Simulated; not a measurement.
Problem. These are the eigenvalues of the occupied orbitals of an atom or ion with whole-number occupations (eV). Calculated with a radial shooting solver on a logarithmic mesh with Libxc functionals: scalar-relativistic Kohn-Sham, PBE, spin-polarised, spherical densities, finite nucleus; Fermi nuclear charge, rms radius of each element as measured or else 0.836 A^(1/3) + 0.57 fm.

| orbital | eigenvalue |
|---|---|
| 1s up | -206867.7 |
| 1s down | -206867.7 |
| 2s up | -42709.41 |
| 2s down | -42709.39 |
| 2p up | -31434.22 |
| 2p down | -31434.19 |
| 3s up | -11539.81 |
| 3s down | -11539.50 |
| 3p up | -8544.005 |
| 3p down | -8543.651 |
| 3d up | -6827.813 |
| 3d down | -6827.522 |
| 4s up | -3357.015 |
| 4s down | -3356.797 |
| 4p up | -2388.879 |
| 4p down | -2388.708 |
| 4d up | -1736.813 |
| 4d down | -1736.618 |
| 4f up | -1145.688 |
| 4f down | -1145.383 |
| 5s up | -908.8836 |
| 5s down | -908.1016 |
| 5p up | -583.9743 |
| 5p down | -583.0191 |
| 5d up | -343.2422 |
| 5d down | -342.2426 |
| 6s up | -185.9657 |
| 6s down | -185.2792 |
| 5f up | -124.2657 |
| 5f down | -123.3075 |
| 6p up | -93.1468 |
| 6p down | -92.7401 |
| 6d up | -26.5257 |
| 6d down | -26.1558 |
| 7s up | -21.2398 |
| 7s down | -20.4381 |
| 7p up | -5.6433 |
| 7p down | -4.5337 |

Which element is it, and in what charge state? The configuration may be excited. Open shells, if any, are filled with parallel spins first.

Solution. Z = 115, moscovium, charge 0: Mc in [Rn] 5f13 6d10 7s2 7p4. The list shows which subshells hold electrons but not how many an open one holds; the 1s level, -7602.2 hartree, gives Z - s = 123.3 by -(Z - s)^2/2, which with screening and relativity narrows Z to a few neighbours, and the depths of the outer levels then fix element, charge and occupations together.

Cost: the calculation behind this took 0.52 s (wall time) on one thread (processor not recorded).
